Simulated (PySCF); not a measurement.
The same groups moved round the core (pyridine hydroxy+boryl). Gas-phase values, no solvent. One relaxed conformer stands for each flexible species; it need not be the lowest. Strings in code marks are SMILES.

Quantity: electronic energy of isomers of C5H6BNO relative to `Bc1cccnc1O`, in kcal/mol.

A: `Bc1cccc(O)n1`
B: `Bc1cnccc1O`
C: `Bc1ccc(O)cn1`

### Question
Order them by electronic energy of isomers of C5H6BNO relative to `Bc1cccnc1O` (lowest first) at the level PBE-D3(BJ)/def2-TZVP // B3LYP-D3(BJ)/def2-SVP (PySCF).

### Answer
A (3.97 kcal/mol), B (7.26 kcal/mol), C (11.6 kcal/mol)
